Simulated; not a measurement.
Reaction (ligand exchange at the Sn–O bond): `[SiH3][SiH2][O][SnH3]` + `CCO` → `CC[O][SnH3]` + `O[SiH2][SiH3]`

Gas-phase electronic energies from the program, PBE0-D4/def2-TZVP geometries. CCSD(T)/CBS is the MP2 limit (def2-TZVPP, def2-QZVPP) plus CCSD(T) − MP2 in def2-TZVPP, frozen cores. DFT in def2-TZVPP. B3LYP here is the variant with VWN-RPA as its local correlation; programs differ in this. Elements past krypton have def2 core potentials. For Sn outer-core shells are correlated without core-valence functions, which leaves a few kJ/mol of doubt a bond. One conformer a species, not always the lowest.

(1) Is it downhill or uphill in electronic energy at CCSD(T)/CBS, and by how much? (Best estimate.)

(2) What do these levels give: B3LYP-D4, ωB97X-V, r2SCAN, HF/def2-TZVPP, SCS-MP2/def2-QZVPP, HF/CBS(def2)? (An estimate is asked.)

Largest T1 diagnostic among the species: 0.014.

## Answers

(1) Computed: Uphill: ΔE = +5.2 kcal/mol.

(2) The calculation gave: B3LYP-D4 5.2, ωB97X-V 5.2, r2SCAN 4.6, HF/def2-TZVPP 7.2, SCS-MP2/def2-QZVPP 5.4, HF/CBS(def2) 7.4 kcal/mol.

From PBE to PBE0 (25 % exact exchange), in def2-TZVPP and without D4, ΔE moves by +1.0 kcal/mol. In def2-TZVPP, CCSD(T) changes the Hartree–Fock value by −1.8 kcal/mol (the triples alone add −0.3 kcal/mol) and MP2 changes it by −2.1 kcal/mol.

Wall-clock times of runs on species here (9 to 12 atoms): PBE0-D4/def2-TZVPP single point (4 runs), 2.2 to 4.2 s each on 2 to 4 threads; CCSD(T)/def2-TZVPP single point (4 runs), 2.4 s to 5.3 min each on 2 to 4 threads, plus one NVIDIA H100 GPU for one of the runs. They ran on AMD EPYC 7R13 or Arm Neoverse V1 (where recorded). Some hosts and some GPUs were shared, so the times are rough. The program was a development build.
